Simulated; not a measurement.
Values are calculated unless marked as measured or tabulated.
Am4+, configuration [Rn] 5f4 6f1 (not the ground configuration). Level of theory: Dirac Kohn-Sham, OLYP, spin-unpolarised, spherical densities, point nucleus; open shells are shared between the two j in proportion to 2j + 1 (a radial shooting solver on a logarithmic mesh with Libxc functionals).

Radial electron density D(r) = 4 pi r^2 rho(r):

r (bohr),D(r) (e/bohr)
0.0008551,22.86
0.001003,27.98
0.001178,34.07
0.001382,41.24
0.001609,49.14
0.001888,58.64
0.002215,69.34
0.0026,81.11
0.003051,93.69
0.00358,106.6
0.004201,119.3
0.00493,131.0
0.005786,140.6
0.00679,147.3
0.007968,150.2
0.00935,149.1
0.01089,145.0
0.01277,138.7
0.01499,133.0
0.01759,131.0
0.02064,135.3
0.02423,146.6
0.02843,162.6
0.03336,177.8
0.03915,185.4
0.04594,181.2
0.05392,167.6
0.06327,153.8
0.07425,151.0
0.08644,161.7
0.1014,177.3
0.119,180.0
0.1397,160.6
0.1639,130.9
0.1924,114.2
0.2258,120.1
0.2649,132.0
0.3109,126.0
0.3648,98.18
0.4281,67.03
0.5024,49.39
0.5896,44.20
0.6864,40.73
0.8055,33.23
0.9452,24.39
1.109,17.81
1.302,13.53
1.528,9.863
1.793,6.193
2.104,3.174
2.469,1.394
2.897,0.6508
3.4,0.4138
3.99,0.3105
4.644,0.2080
5.45,0.1080
6.396,0.04208
7.506,0.01113
8.808,0.001803
10.34,0.0001665

D(r) has 4 maxima, at r = 0.00829, 0.0401, 0.113, 0.276 bohr, and minima at 0.0172, 0.0708, 0.199 bohr, inside which lie 2.08, 10.87, 30.22 electrons.

Cost: the calculation behind this took 0.32 s (wall time) on one thread (processor not recorded).
